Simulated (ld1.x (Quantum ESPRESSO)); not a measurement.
# cadmium (Cd): PAW pseudisation with LDA (PZ), fully relativistic reference atom.

ld1.x (Quantum ESPRESSO) 7.5 was run on this input:

```
&input
   title='Cd', zed=48., rel=2, dft='PZ', iswitch=3,
   config='[Kr] 4d10 5s2 5p0', rel_dist='average',
   nld=5, rlderiv=2.15, eminld=-10.0, emaxld=5.0, deld=0.04
 /
 &inputp
   pseudotype=3, lpaw=.true., tm=.true., lloc=-2, rcloc=1.85,
   nlcc=.true., new_core_ps=.true., rcore=1.10,
   which_augfun='PSQ', rmatch_augfun_nc=.true.,
   file_pseudopw='Cd.UPF', file_wfcaegen='ae.wfc', file_wfcncgen='nc.wfc', file_beta='beta', file_chi='chi', file_wfcusgen='us.wfc'
 /
6
4S  1  0   2.00   0.00  1.30  1.40  0.0
5S  2  0   2.00   0.00  1.30  1.40  0.0
4P  2  1   6.00   0.00  1.60  1.95  0.0
5P  3  1   0.00   0.00  1.60  1.95  0.0
4D  3  2  10.00   0.00  1.00  1.15  0.0
4D  3  2   0.00   1.20  1.00  1.15  0.0
 &test
   configts(1)='4s2 4p6 4d10 5s2 5p0'
 /
```

Command:

```bash
ld1.x < Cd.in > Cd.out
```

Output (shortened: banner, matrices, multipoles, cross overlaps and the repeated all-electron block are left out):

```
Program LD1 v.7.5
     --------------------------- All-electron run ----------------------------

     Cd
     dirac relativistic calculation

     atomic number is 48.00
     dft =PZ   lsd =0 sic =0 latt =0  beta=0.20 tr2=1.0E-14
     Exchange-correlation= PZ
                           (   1   1   0   0   0   0   0)
     mesh =1239 r(mesh) =  99.86297 a.u. xmin = -7.00 dx = 0.01250
     1 Ry =  13.60569312 eV, c = 137.03599908

     n l j   nl                  e(Ry)          e(Ha)          e(eV)
     Spin orbit split results
     1 0 0.5 1S 1( 2.00)     -1946.0443      -973.0221    -26477.2811
     2 0 0.5 2S 1( 2.00)      -288.9048      -144.4524     -3930.7506
     2 1 0.5 2P 1( 2.00)      -269.1118      -134.5559     -3661.4525
     2 1 1.5 2P 1( 4.00)      -254.9871      -127.4935     -3469.2757
     3 0 0.5 3S 1( 2.00)       -53.8128       -26.9064      -732.1603
     3 1 0.5 3P 1( 2.00)       -45.8707       -22.9354      -624.1030
     3 1 1.5 3P 1( 4.00)       -43.3482       -21.6741      -589.7821
     4 0 0.5 4S 1( 2.00)        -7.7744        -3.8872      -105.7761
     4 1 0.5 4P 1( 2.00)        -5.2204        -2.6102       -71.0266
     4 1 1.5 4P 1( 4.00)        -4.7865        -2.3933       -65.1241
     3 2 1.5 3D 1( 4.00)       -29.2384       -14.6192      -397.8093
     3 2 2.5 3D 1( 6.00)       -28.7253       -14.3626      -390.8272
     4 2 1.5 4D 1( 4.00)        -0.9054        -0.4527       -12.3186
     4 2 2.5 4D 1( 6.00)        -0.8538        -0.4269       -11.6164
     5 0 0.5 5S 1( 2.00)        -0.4382        -0.2191        -5.9615
     5 1 0.5 5P 1( 0.00)        -0.1079        -0.0539        -1.4679
     5 1 1.5 5P 1( 0.00)        -0.0935        -0.0467        -1.2716
     Averaged results
     1 0     1S 1( 2.00)     -1946.0443      -973.0221    -26477.2811
     2 0     2S 1( 2.00)      -288.9048      -144.4524     -3930.7506
     2 1     2P 1( 6.00)      -259.6953      -129.8477     -3533.3346
     3 0     3S 1( 2.00)       -53.8128       -26.9064      -732.1603
     3 1     3P 1( 6.00)       -44.1890       -22.0945      -601.2224
     4 0     4S 1( 2.00)        -7.7744        -3.8872      -105.7761
     4 1     4P 1( 6.00)        -4.9311        -2.4656       -67.0916
     3 2     3D 1(10.00)       -28.9305       -14.4653      -393.6200
     4 2     4D 1(10.00)        -0.8744        -0.4372       -11.8973
     5 0     5S 1( 2.00)        -0.4382        -0.2191        -5.9615
     5 1     5P 1( 0.00)        -0.0983        -0.0491        -1.3371

     final scf error:  4.8E-16 reached in  24 iterations

     Etot =  -11181.977500 Ry,   -5590.988750 Ha, -152138.554368 eV

     Ekin =   11722.796725 Ry,    5861.398363 Ha,  159496.774790 eV
     Encl =  -27140.252081 Ry,  -13570.126040 Ha, -369261.941088 eV
     Eh   =    4534.616317 Ry,    2267.308158 Ha,   61696.598040 eV
     Exc  =    -299.138462 Ry,    -149.569231 Ha,   -4069.986109 eV

     normalization and overlap integrals

     s(1S/1S) =  1.000000  <r> =   0.0304  <r2> =    0.0013  r(max) =   0.0198
     s(2S/2S) =  1.000000  <r> =   0.1314  <r2> =    0.0204  r(max) =   0.1112
     s(2P/2P) =  1.000000  <r> =   0.1113  <r2> =    0.0152  r(max) =   0.0866
     s(2P/2P) =  1.000000  <r> =   0.1164  <r2> =    0.0165  r(max) =   0.0899
     s(3S/3S) =  1.000000  <r> =   0.3587  <r2> =    0.1473  r(max) =   0.3259
     s(3P/3P) =  1.000000  <r> =   0.3499  <r2> =    0.1424  r(max) =   0.3100
     s(3P/3P) =  1.000000  <r> =   0.3609  <r2> =    0.1513  r(max) =   0.3218
     s(4S/4S) =  1.000000  <r> =   0.8785  <r2> =    0.8755  r(max) =   0.7916
     s(4P/4P) =  1.000000  <r> =   0.9383  <r2> =    1.0100  r(max) =   0.8322
     s(4P/4P) =  1.000000  <r> =   0.9701  <r2> =    1.0801  r(max) =   0.8533
     s(3D/3D) =  1.000000  <r> =   0.3329  <r2> =    0.1320  r(max) =   0.2635
     s(3D/3D) =  1.000000  <r> =   0.3364  <r2> =    0.1347  r(max) =   0.2668
     s(4D/4D) =  1.000000  <r> =   1.2801  <r2> =    2.0031  r(max) =   0.9790
     s(4D/4D) =  1.000000  <r> =   1.3015  <r2> =    2.0751  r(max) =   0.9913
     s(5S/5S) =  1.000000  <r> =   2.8670  <r2> =    9.5131  r(max) =   2.3194
     s(5P/5P) =  1.000000  <r> =   4.1938  <r2> =   21.1105  r(max) =   3.1702
     s(5P/5P) =  1.000000  <r> =   4.4113  <r2> =   23.3869  r(max) =   3.3328

     ------------------------ End of All-electron run ------------------------

     --------------------- Generating PAW atomic setup --------------------

      Generating local potential from pseudized AE potential:
      Matching radius rcloc =   1.8500
      Enforcing V''(0)=0 (lloc=-2)

      Local pseudo, rcloc= 1.829 Estimated cut-off energy=     9.75 Ry

      Computing core charge for nlcc:

       r > 1.11 : true rho core
      Core charge pseudized with two Bessel functions
      Integrated core pseudo-charge :   0.62

     Fully relativistic calculation: |psi|^2

     Wfc 4S LC norm =  0.99951800 SC norm =  0.00048197 missing  0.00000003
     Speed at rcutus      0.989 a.u.,  v/c =  0.007220,  (v/c)^2 = -0.00005213

     Wfc 5S LC norm =  0.99995372 SC norm =  0.00004286 missing  0.00000342
     Speed at rcutus      0.641 a.u.,  v/c =  0.004675,  (v/c)^2 =  0.00002186

     Wfc 4P LC norm =  0.99957742 SC norm =  0.00042254 missing  0.00000005
     Speed at rcutus      0.372 a.u.,  v/c =  0.002717,  (v/c)^2 = -0.00000738

     Wfc 4P LC norm =  0.99960068 SC norm =  0.00039915 missing  0.00000017
     Speed at rcutus      0.394 a.u.,  v/c =  0.002879,  (v/c)^2 = -0.00000829

     Wfc 5P LC norm =  0.99997976 SC norm =  0.00001952 missing  0.00000072
     Speed at rcutus      0.471 a.u.,  v/c =  0.003435,  (v/c)^2 =  0.00001180

     Wfc 5P LC norm =  0.99998188 SC norm =  0.00001411 missing  0.00000401
     Speed at rcutus      0.428 a.u.,  v/c =  0.003120,  (v/c)^2 =  0.00000974

     Wfc 4D LC norm =  0.99975571 SC norm =  0.00024423 missing  0.00000005
     Speed at rcutus      2.288 a.u.,  v/c =  0.016699,  (v/c)^2 =  0.00027885

     Wfc 4D LC norm =  0.99976236 SC norm =  0.00023509 missing  0.00000255
     Speed at rcutus      2.289 a.u.,  v/c =  0.016706,  (v/c)^2 =  0.00027911
      Wfc-us  4S rcutus= 1.389  Estimated cut-off energy=    28.38 Ry
      Wfc-us  5S rcutus= 1.389  Estimated cut-off energy=    56.81 Ry
      Wfc-us  4P rcutus= 1.972  Estimated cut-off energy=    23.04 Ry
      Wfc-us  4P rcutus= 1.972  Estimated cut-off energy=    22.89 Ry
      Wfc-us  5P rcutus= 1.972  Estimated cut-off energy=    17.60 Ry
      Wfc-us  5P rcutus= 1.972  Estimated cut-off energy=    17.37 Ry
      Wfc-us  4D rcutus= 1.137  Estimated cut-off energy=    87.29 Ry
      Wfc-us  4D rcutus= 1.137  Estimated cut-off energy=    87.16 Ry
      Wfc-us  4D rcutus= 1.137  Estimated cut-off energy=    92.97 Ry
      Wfc-us  4D rcutus= 1.137  Estimated cut-off energy=    92.54 Ry

     Required augmentation: PSQ   radius:    1.950000

     Q pseudized with Bessel functions
     Expected ecutrho=     414.1481 due to l1=  2   l2=  2

     Estimated PAW energy = -596.625746 Ryd

     ------------------- End of pseudopotential generation -------------------

     Computing logarithmic derivative in   2.13842
     Computing logarithmic derivative in   2.13842
     Computing the partial wave expansion
     R is outside the sphere for l=    0 j= 0.50
     R is outside the sphere for l=    0 j= 0.50
     R is outside the sphere for l=    1 j= 0.50
     R is outside the sphere for l=    1 j= 0.50
     R is outside the sphere for l=    1 j= 1.50
     R is outside the sphere for l=    1 j= 1.50
     R is outside the sphere for l=    2 j= 1.50
     R is outside the sphere for l=    2 j= 1.50
     R is outside the sphere for l=    2 j= 2.50
     R is outside the sphere for l=    2 j= 2.50

     ---------------------- Testing the pseudopotential ----------------------

     Cd
     dirac relativistic calculation

     atomic number is 48.00   valence charge is 20.00
     dft = SLA  PZ   NOGX NOGC   lsd =0 sic =0 latt =0  beta=0.20 tr2=1.0E-14
     mesh =1239 r(mesh) =  99.86297 xmin = -7.00 dx = 0.01250

     n l  j  nl             e AE (Ry)       e PS (Ry)    De AE-PS (Ry)
     1 0 0.5 4S   1( 2.00)       -7.77440       -7.77440        0.00000
     2 1 0.5 4P   1( 2.00)       -5.22036       -5.22036        0.00001
     2 1 1.5 4P   1( 4.00)       -4.78653       -4.78654        0.00001
     3 2 1.5 4D   1( 4.00)       -0.90540       -0.90540        0.00000
     3 2 2.5 4D   1( 6.00)       -0.85379       -0.85380        0.00001
     2 0 0.5 5S   1( 2.00)       -0.43816       -0.43816        0.00000
     3 1 0.5 5P   1( 0.00)       -0.10789       -0.10788       -0.00000
     3 1 1.5 5P   1( 0.00)       -0.09346       -0.09346        0.00000

     eps = 1.2E-15  iter =  4

     Etot =  -11181.977500 Ry,   -5590.988750 Ha, -152138.554368 eV
     Etotps =  -596.625766 Ry,    -298.312883 Ha,   -8117.507084 eV

     Ekin =     452.295713 Ry,     226.147856 Ha,    6153.796671 eV
     Encl =   -1040.974367 Ry,    -520.487184 Ha,  -14163.177792 eV
     Ehrt =     291.191369 Ry,     145.595684 Ha,    3961.860404 eV
     Ecxc =    -299.138480 Ry,    -149.569240 Ha,   -4069.986366 eV
     (Ecc =      -0.659874 Ry,      -0.329937 Ha,      -8.978042 eV)

     ---------------------- End of pseudopotential test ----------------------
```

Generation and configuration tests took about 2 s on one core of a shared server CPU.

Transferability test of the new file with ld1.x, input:

```
&input
   title='Cd', zed=48., rel=2, dft='PZ', iswitch=2,
   config='[Kr] 4d10 5s2 5p0', rel_dist='average'
 /
 &test
   file_pseudo='Cd.UPF', nconf=8,
   configts(1)='4s2 4p6 4d10 5s2 5p0',
   configts(2)='4s2 4p6 4d10 5s1 5p0',
   configts(3)='4s2 4p6 4d10 5s0 5p0',
   configts(4)='4s2 4p6 4d9 5s0 5p0',
   configts(5)='4s1 4p6 4d10 5s2 5p0',
   configts(6)='4s2 4p6 4d10 5s1 5p1',
   configts(7)='4s2 4p6 4d9 5s2 5p0',
   configts(8)='4s2 4p6 4d9 5s2 5p1'
 /
```

```bash
ld1.x < Cd.test.in > Cd.test.out
```

Pseudopotential blocks of its output, shortened (energy terms left out):

```
     ---------------------- Testing the pseudopotential ----------------------

     n l  j  nl             e AE (Ry)       e PS (Ry)    De AE-PS (Ry)
     1 0 0.5 4S   1( 2.00)       -7.77440       -7.77440        0.00000
     2 1 0.5 4P   1( 2.00)       -5.22036       -5.22036        0.00001
     2 1 1.5 4P   1( 4.00)       -4.78653       -4.78654        0.00001
     3 2 1.5 4D   1( 4.00)       -0.90540       -0.90540        0.00000
     3 2 2.5 4D   1( 6.00)       -0.85379       -0.85380        0.00001
     2 0 0.5 5S   1( 2.00)       -0.43816       -0.43816        0.00000
     3 1 0.5 5P   1( 0.00)       -0.10789       -0.10788       -0.00000
     3 1 1.5 5P   1( 0.00)       -0.09346       -0.09346        0.00000

     eps = 1.2E-15  iter =  4

     Etot =  -11181.977500 Ry,   -5590.988750 Ha, -152138.554368 eV
     Etotps =  -596.625766 Ry,    -298.312883 Ha,   -8117.507084 eV

     ---------------------- End of pseudopotential test ----------------------

          ---------------------- Testing the pseudopotential ----------------------

     n l  j  nl             e AE (Ry)       e PS (Ry)    De AE-PS (Ry)
     1 0 0.5 4S   1( 2.00)       -8.42942       -8.42920       -0.00022
     2 1 0.5 4P   1( 2.00)       -5.87606       -5.87587       -0.00018
     2 1 1.5 4P   1( 4.00)       -5.44257       -5.44242       -0.00015
     3 2 1.5 4D   1( 4.00)       -1.55596       -1.55592       -0.00005
     3 2 2.5 4D   1( 6.00)       -1.50372       -1.50368       -0.00003
     2 0 0.5 5S   1( 1.00)       -0.98904       -0.98906        0.00002
     3 1 0.5 5P   1( 0.00)       -0.57810       -0.57808       -0.00002
     3 1 1.5 5P   1( 0.00)       -0.55163       -0.55162       -0.00001

     eps = 8.8E-15  iter = 13

     Etot =  -11181.269765 Ry,   -5590.634882 Ha, -152128.925145 eV
     Etotps =  -595.918027 Ry,    -297.959014 Ha,   -8107.877808 eV
     dEtot_ae =       0.707735 Ry
     dEtot_ps =       0.707739 Ry,   Delta E=      -0.000004 Ry

     ---------------------- End of pseudopotential test ----------------------

          ---------------------- Testing the pseudopotential ----------------------

     n l  j  nl             e AE (Ry)       e PS (Ry)    De AE-PS (Ry)
     1 0 0.5 4S   1( 2.00)       -9.17147       -9.17093       -0.00054
     2 1 0.5 4P   1( 2.00)       -6.61852       -6.61807       -0.00045
     2 1 1.5 4P   1( 4.00)       -6.18523       -6.18486       -0.00038
     3 2 1.5 4D   1( 4.00)       -2.28850       -2.28838       -0.00012
     3 2 2.5 4D   1( 6.00)       -2.23533       -2.23523       -0.00011
     2 0 0.5 5S   1( 0.00)       -1.59156       -1.59163        0.00006
     3 1 0.5 5P   1( 0.00)       -1.10884       -1.10869       -0.00015
     3 1 1.5 5P   1( 0.00)       -1.07036       -1.07025       -0.00011

     eps = 1.7E-15  iter =  9

     Etot =  -11179.981996 Ry,   -5589.990998 Ha, -152111.404154 eV
     Etotps =  -594.630214 Ry,    -297.315107 Ha,   -8090.356210 eV
     dEtot_ae =       1.995504 Ry
     dEtot_ps =       1.995552 Ry,   Delta E=      -0.000048 Ry

     ---------------------- End of pseudopotential test ----------------------

          ---------------------- Testing the pseudopotential ----------------------

     n l  j  nl             e AE (Ry)       e PS (Ry)    De AE-PS (Ry)
     1 0 0.5 4S   1( 2.00)      -10.38849      -10.38865        0.00016
     2 1 0.5 4P   1( 2.00)       -7.82263       -7.82269        0.00006
     2 1 1.5 4P   1( 4.00)       -7.38277       -7.38284        0.00006
     3 2 1.5 4D   1( 3.60)       -3.41859       -3.41872        0.00012
     3 2 2.5 4D   1( 5.40)       -3.36125       -3.36137        0.00012
     2 0 0.5 5S   1( 0.00)       -2.39461       -2.39456       -0.00005
     3 1 0.5 5P   1( 0.00)       -1.82504       -1.82349       -0.00155
     3 1 1.5 5P   1( 0.00)       -1.77096       -1.76968       -0.00128

     eps = 4.7E-15  iter =  7

     Etot =  -11177.170383 Ry,   -5588.585192 Ha, -152073.150215 eV
     Etotps =  -591.818636 Ry,    -295.909318 Ha,   -8052.102739 eV
     dEtot_ae =       4.807117 Ry
     dEtot_ps =       4.807131 Ry,   Delta E=      -0.000014 Ry

     ---------------------- End of pseudopotential test ----------------------

          ---------------------- Testing the pseudopotential ----------------------

     n l  j  nl             e AE (Ry)       e PS (Ry)    De AE-PS (Ry)
     1 0 0.5 4S   1( 1.00)       -8.92788       -8.93010        0.00221
     2 1 0.5 4P   1( 2.00)       -6.35235       -6.35372        0.00137
     2 1 1.5 4P   1( 4.00)       -5.90713       -5.90835        0.00122
     3 2 1.5 4D   1( 4.00)       -1.93351       -1.93449        0.00098
     3 2 2.5 4D   1( 6.00)       -1.87608       -1.87701        0.00093
     2 0 0.5 5S   1( 2.00)       -1.10756       -1.10732       -0.00024
     3 1 0.5 5P   1( 0.00)       -0.65747       -0.65690       -0.00058
     3 1 1.5 5P   1( 0.00)       -0.62590       -0.62544       -0.00046

     eps = 2.0E-15  iter = 10

     Etot =  -11173.641072 Ry,   -5586.820536 Ha, -152025.131493 eV
     Etotps =  -588.288329 Ry,    -294.144165 Ha,   -8004.070478 eV
     dEtot_ae =       8.336428 Ry
     dEtot_ps =       8.337437 Ry,   Delta E=      -0.001009 Ry

     ---------------------- End of pseudopotential test ----------------------

          ---------------------- Testing the pseudopotential ----------------------

     n l  j  nl             e AE (Ry)       e PS (Ry)    De AE-PS (Ry)
     1 0 0.5 4S   1( 2.00)       -7.91642       -7.91630       -0.00011
     2 1 0.5 4P   1( 2.00)       -5.36263       -5.36254       -0.00008
     2 1 1.5 4P   1( 4.00)       -4.92894       -4.92887       -0.00007
     3 2 1.5 4D   1( 4.00)       -1.04385       -1.04385        0.00000
     3 2 2.5 4D   1( 6.00)       -0.99185       -0.99186        0.00001
     2 0 0.5 5S   1( 1.00)       -0.53056       -0.53058        0.00002
     3 1 0.5 5P   1( 0.33)       -0.17788       -0.17788        0.00000
     3 1 1.5 5P   1( 0.67)       -0.16078       -0.16079        0.00001

     eps = 9.4E-15  iter =  9

     Etot =  -11181.626000 Ry,   -5590.813000 Ha, -152133.771967 eV
     Etotps =  -596.274260 Ry,    -298.137130 Ha,   -8112.724593 eV
     dEtot_ae =       0.351500 Ry
     dEtot_ps =       0.351507 Ry,   Delta E=      -0.000007 Ry

     ---------------------- End of pseudopotential test ----------------------

          ---------------------- Testing the pseudopotential ----------------------

     n l  j  nl             e AE (Ry)       e PS (Ry)    De AE-PS (Ry)
     1 0 0.5 4S   1( 2.00)       -8.79462       -8.79543        0.00082
     2 1 0.5 4P   1( 2.00)       -6.23014       -6.23075        0.00061
     2 1 1.5 4P   1( 4.00)       -5.79099       -5.79154        0.00054
     3 2 1.5 4D   1( 3.60)       -1.85199       -1.85233        0.00034
     3 2 2.5 4D   1( 5.40)       -1.79654       -1.79687        0.00033
     2 0 0.5 5S   1( 2.00)       -1.09906       -1.09901       -0.00005
     3 1 0.5 5P   1( 0.00)       -0.65382       -0.65356       -0.00026
     3 1 1.5 5P   1( 0.00)       -0.62271       -0.62251       -0.00020

     eps = 9.9E-15  iter =  8

     Etot =  -11180.643726 Ry,   -5590.321863 Ha, -152120.407455 eV
     Etotps =  -595.291858 Ry,    -297.645929 Ha,   -8099.358334 eV
     dEtot_ae =       1.333773 Ry
     dEtot_ps =       1.333909 Ry,   Delta E=      -0.000135 Ry

     ---------------------- End of pseudopotential test ----------------------

          ---------------------- Testing the pseudopotential ----------------------

     n l  j  nl             e AE (Ry)       e PS (Ry)    De AE-PS (Ry)
     1 0 0.5 4S   1( 2.00)       -8.24880       -8.25005        0.00125
     2 1 0.5 4P   1( 2.00)       -5.68417       -5.68519        0.00102
     2 1 1.5 4P   1( 4.00)       -5.24496       -5.24590        0.00093
     3 2 1.5 4D   1( 3.60)       -1.30794       -1.30859        0.00064
     3 2 2.5 4D   1( 5.40)       -1.25272       -1.25335        0.00062
     2 0 0.5 5S   1( 2.00)       -0.60706       -0.60713        0.00008
     3 1 0.5 5P   1( 0.33)       -0.21393       -0.21389       -0.00003
     3 1 1.5 5P   1( 0.67)       -0.19200       -0.19199       -0.00001

     eps = 9.6E-15  iter = 13

     Etot =  -11181.052550 Ry,   -5590.526275 Ha, -152125.969782 eV
     Etotps =  -595.700585 Ry,    -297.850293 Ha,   -8104.919353 eV
     dEtot_ae =       0.924950 Ry
     dEtot_ps =       0.925181 Ry,   Delta E=      -0.000231 Ry

     ---------------------- End of pseudopotential test ----------------------
```
